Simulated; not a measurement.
Reaction (ligand exchange at the Si–N bond): `C[SiH](N)Cl` + HCl → `C[SiH](Cl)Cl` + NH₃

Gas-phase electronic energies from the program, PBE0-D4/def2-TZVP geometries. CCSD(T)/CBS is the MP2 limit (def2-TZVPP, def2-QZVPP) plus CCSD(T) − MP2 in def2-TZVPP, frozen cores. This one scheme is used for every species. Functionals use def2-TZVPP. HSE06 is defined as in plane-wave codes. Each species was taken in one conformer, which may not be the lowest.

```csv
level,ΔE (kJ/mol)
PBE-D4,-41.9
PBE-QIDH,-40.4
BLYP,-38.5
PBE0,-41.3
r2SCANh,-41.0
HSE06,-41.4
BHLYP,-36.8
CCSD/CBS(def2),-38.5
```

**Question.** What does CCSD(T)/CBS give? (Estimate.)

**Answer.** The program gave: -39.3 kJ/mol. The listed levels differ from it by -2.6, -1.1, 0.8, -2.0, -1.7, -2.1, 2.5, 0.8 kJ/mol.

Largest T1 diagnostic among the species: 0.009.

At CCSD(T), def2-SVP lies +4.5 kJ/mol from the extrapolated value and def2-TZVPP +3.4 kJ/mol. Leaving LDA and LC-ωPBE aside and taking each functional with its dispersion term where it has one, the values, not all of them listed here, spread over 8.6 kJ/mol, from B97M-V to CAM-B3LYP-D4. LDA lies +8.1 kJ/mol from PBE without D4.

CCSD(T)/CBS has its own doubt, a few kJ/mol and more with outer-core shells, so smaller differences from it don't rank the levels.

Wall times of runs on species here (2 to 10 atoms): LC-wPBE/def2-TZVPP single point, 0.75 s on 2 threads; PBE0-D4/def2-TZVP vibrational analysis (4 runs), 1.5 s to 1.9 min each on 2 threads, plus one NVIDIA H100 GPU for one of the runs. The processor was AMD EPYC 7R13 (where recorded). Some hosts and some GPUs were shared with other jobs. The program was a development build.
